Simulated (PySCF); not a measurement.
Several structures and their simulated spectra, in scrambled order.

A. 2-ethylpyridine (SMILES CCC1=CC=CC=N1)
B. methoxymethyl fluoride
C. SMILES C=C/C=P/N([SiH3])[SiH3]
D. `C=C1[SiH2]C[Si@H]1C(F)(F)F`

Spectrum 1. $^{13}$C{$^{1}$H} NMR (computed): δ 108.7 (CH2, d, J = 272.0 Hz), 58.5 (CH3).

Spectrum 2. $^{13}$C{$^{1}$H} NMR (computed): δ 159.5 (CH2), 159.1 (C), 140.0 (C), -6.7 (CH2).

Spectrum 3. $^{13}$C{$^{1}$H} NMR (computed): δ 171.1 (C), 155.5 (CH), 142.2 (CH), 126.7 (CH), 125.4 (CH), 37.9 (CH2), 20.3 (CH3).

Spectrum 4. $^{13}$C{$^{1}$H} NMR (computed): δ 178.8 (CH), 141.8 (CH), 120.3 (CH2).

All values are calculated (PySCF 2.14.0 with density-fitted response routines): NMR shieldings at PBE0/pcSseg-1/GIAO, geometry: GFN2-xTB, J couplings at B3LYP/pcJ-1 (spin–dipole term left out of most H,H and C,H couplings). Relativity neglected, one conformer, equivalent nuclei averaged, isolated molecule.

δ = σ(ref) − σ, references computed at the same level: $^{13}$C against TMS. Splittings of carbon signals by F and P are missing where no couplings were computed. One-bond C–F couplings are unscaled and too large by tens of Hz. Shifts are as computed. Against solution values, carbons near 30 ppm lie about +3 ppm off and those near 130 ppm about +5 ppm. Of 1211 compounds with measured shifts, 218 miss one by over three times the rms of a fit or turn the order of signals round; such compounds aren't used in these exercises.

Which spectrum belongs to which compound?

Results:

1–B, 2–D, 3–A, 4–C.

- Spectrum 1 (B): 2 $^{13}$C signals; δC 108.7 is an sp3 CH2 bonded to F and O; δC 58.5 is a methyl carbon bonded to O.
- Spectrum 2 (D): 4 $^{13}$C signals; δC 159.5 is a terminal =CH2 carbon; δC 159.1 is a fully substituted alkene carbon.
- Spectrum 3 (A): 7 $^{13}$C signals; δC 155.5 is an aromatic CH next to a ring nitrogen; δC 126.7 is an aromatic CH.
- Spectrum 4 (C): 3 $^{13}$C signals; δC 141.8 is an alkene CH; δC 120.3 is a terminal =CH2 carbon.

Wall times with 9 to 17 atoms in the input: B3LYP/pcJ-1 indirect spin-spin coupling (2 runs), 16 to 86 s each; PBE0/pcSseg-1 NMR shielding (4 runs), 7.1 s to 2.1 min each. They ran on one thread of Intel Xeon at 2.5 GHz (where recorded). The times give a sense of scale, and aren't a controlled comparison. Some hosts were shared with other jobs, which can slow a run.
